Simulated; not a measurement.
Results of a calculation; reference values are marked as such.
All-electron atom: Ge XXVI in [He] 2s2 2p3.

Level of theory: scalar-relativistic Kohn-Sham, SCAN, spin-polarised, spherical densities, finite nucleus; open shells are filled with parallel spins first; meta-GGA in the generalised Kohn-Sham scheme; Fermi nuclear charge, rms radius 4.0742 fm (a radial shooting solver on a logarithmic mesh with Libxc functionals).

Energy parts (eV):
total: -42167.243
kinetic: 43139.659
electron-nucleus: -88869.375
Hartree: 4642.937
exchange-correlation: -1080.463

Orbitals (lengths in bohr, moments of r in powers of bohr; r(max) is where P^2 peaks):
orbital	occ.	eigenvalue (eV)	r(max)
1s up	1	-12502.17	0.03071
1s down	1	-12473.90	0.03068
2s up	1	-2678.426	0.1703
2s down	1	-2633.007	0.1713
2p up	3	-2543.771	0.1351

The highest occupied level is 2p up at -2543.8 eV. Spin moment in Bohr magnetons: 3. Summed over all electrons, <r^2> = 0.2056 bohr^2, which gives a Langevin (diamagnetic) susceptibility term of -0.163 x 10^-6 cm^3/mol. The spin density at the nucleus is -6.53 e/bohr^3 (1s -53.31, 2s 46.78). For comparison, the ionisation energy in NIST's Atomic Spectra Database is 2575 eV (semi-empirical). In exact Kohn-Sham theory the highest level is minus the ionisation energy, but local and semilocal functionals leave it too shallow, through self-interaction and a potential that decays too fast; potentials with the right tail come closer. The electron density at the nucleus is 3.204e+04 e/bohr^3 (large components only).

Empty levels of this run are not shown, since the potential may be unsettled where no density lies.

The run behind this took 0.12 s of wall time on one thread (processor not recorded).
